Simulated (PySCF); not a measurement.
## Ra⁴⁷⁺ (radium, charge +47) across methods

[Kr] 4d5, high-spin 6S determinant. Computed with PySCF 2.14 in an even-tempered Gaussian basis (17 s from 5.6 bohr⁻², ratio 2.5; 12 p from 7.3 bohr⁻², ratio 2.5; 9 d from 7.3 bohr⁻², ratio 2.5; 4 f from 33 bohr⁻², ratio 2.7; 3 g from 50 bohr⁻², ratio 2.7), with no relativity, point nucleus. The B2PLYP total includes its PT2 part (frozen core); its orbital energies are those of the SCF part.

```tsv
method	E (hartree)	mean ε 4p α (eV)	mean ε 4p β (eV)	mean ε 4d α (eV)	Σ⟨r²⟩ (bohr²)	⟨S²⟩
B2PLYP	-21583.18	-2761.9	-2732.5	-2550.6	2.314	8.750
PBE	-21582.54	-2732.0	-2715.9	-2531.4	2.313	8.750
BP86	-21584.56	-2732.1	-2716.6	-2531.5	2.313	8.750
LDA	-21572.36	-2730.6	-2715.9	-2530.8	2.314	8.750
r2SCAN	-21583.20	-2739.6	-2718.0	-2534.2	2.315	8.750
UHF	-21581.31167	-2788.2	-2746.7	-2567.3	2.316	8.750
PBE0	-21582.85	-2746.5	-2724.3	-2540.8	2.314	8.750
```

A non-relativistic calculation at this Z misses sizeable relativistic shifts. Spin-orbit coupling, which splits the p, d and f shells strongly at this Z, is absent. Spin-orbit coupling is strong in this species (close to jj coupling), so the high-spin LS determinant is a model state, not a physical level.
